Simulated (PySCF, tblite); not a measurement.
Isomers of C7H4N2. Method: GFN2-xTB as coded in tblite; computed harmonic values from a numerical Hessian at the method's own geometry, unscaled. Against measured fundamentals such values can be off by several per cent, at times by over 20. One conformer each.

Electronic energies: PBE0/pcSseg-1 single points on the GFN2-xTB geometries (PySCF, gas phase).

```
              SMILES  electronic energy, lowest = 0 (kcal/mol)
   CC#C/C(C#N)=C\C#N                                      39.3
   N#CC1=CC=C(C#N)C1                                       0.0
       C#Cn1cccc1C#N                                      32.1
    N#CC#Cc1cc[nH]c1                                      12.8
   N#CC/C=C1C=C\1C#N                                      62.7
   N#CC/C=C1C=C/1C#N                                      62.5
   CC#C/C(C#N)=C/C#N                                      40.5
C#CC#C[C@@H](C#N)N=C                                      89.2
```

Problem. How do GFN2-xTB zero-point energies change the relative energies?

Solution. 
```
              SMILES  ZPE (kcal/mol)  of it from modes above 1550 cm⁻¹  electronic (kcal/mol)  with ZPE, lowest = 0 (kcal/mol)  lowest mode (cm⁻¹)  rings
   N#CC1=CC=C(C#N)C1            55.2                              26.5                    0.0                              0.0                  93      1
    N#CC#Cc1cc[nH]c1            55.7                              27.4                   12.8                             13.3                  72      1
       C#Cn1cccc1C#N            55.1                              25.2                   32.1                             31.9                  94      1
   CC#C/C(C#N)=C\C#N            53.2                              29.7                   39.3                             37.3                 18i      0
   CC#C/C(C#N)=C/C#N            53.2                              29.7                   40.5                             38.5                 20i      0
   N#CC/C=C1C=C/1C#N            53.5                              29.4                   62.5                             60.8                  27      1
   N#CC/C=C1C=C\1C#N            53.5                              29.4                   62.7                             61.0                  32      1
C#CC#C[C@@H](C#N)N=C            52.0                              30.0                   89.2                             86.0                  36      0
```

The zero-point energies span 3.7 kcal/mol, from `C#CC#C[C@@H](C#N)N=C` to `N#CC#Cc1cc[nH]c1`. Slightly imaginary modes are left out of the zero-point energy: `CC#C/C(C#N)=C\C#N` 17.9i cm⁻¹ and `CC#C/C(C#N)=C/C#N` 19.5i cm⁻¹. The order is unchanged.

Problem. And how do the electronic energies of GFN2-xTB itself compare?

Solution. `N#CC1=CC=C(C#N)C1` 1.7; `N#CC#Cc1cc[nH]c1` 0.0; `C#Cn1cccc1C#N` 1.9; `CC#C/C(C#N)=C\C#N` 37.2; `CC#C/C(C#N)=C/C#N` 37.9; `N#CC/C=C1C=C/1C#N` 61.0; `N#CC/C=C1C=C\1C#N` 61.3; `C#CC#C[C@@H](C#N)N=C` 70.4 kcal/mol, lowest = 0. Against the energies above, taken from the same isomer `N#CC1=CC=C(C#N)C1`, the largest difference is 31.9 kcal/mol.

Problem. What do entropy and thermal enthalpy add at 298.15 K and 1 bar (rigid rotor, harmonic oscillator, one conformer each)?

Solution. 
```tsv
SMILES	point group	symmetry number	S (cal/(mol K))	H − H(0) (kcal/mol)	ZPE + H − H(0) − TS (kcal/mol)
N#CC1=CC=C(C#N)C1	C2v	2	85.8	5.48	35.1
N#CC#Cc1cc[nH]c1	Cs	1	88.3	5.56	35.0
C#Cn1cccc1C#N	Cs	1	87.4	5.57	34.6
N#CC/C=C1C=C/1C#N	C1	1	95.1	6.20	31.3
N#CC/C=C1C=C\1C#N	C1	1	95.3	6.24	31.3
C#CC#C[C@@H](C#N)N=C	C1	1	98.9	6.81	29.3
```

Not tabulated: `CC#C/C(C#N)=C\C#N` (lowest mode only 18i cm⁻¹); `CC#C/C(C#N)=C/C#N` (lowest mode only 20i cm⁻¹).

Wall-clock times with 13 atoms in the input: PBE0/pcSseg-1 NMR shielding in PySCF (8 runs), 18 to 48 s each. They ran on one thread of various Arm Neoverse processors (where recorded). The times give a sense of scale. Some hosts were shared with other jobs, which can slow a run.
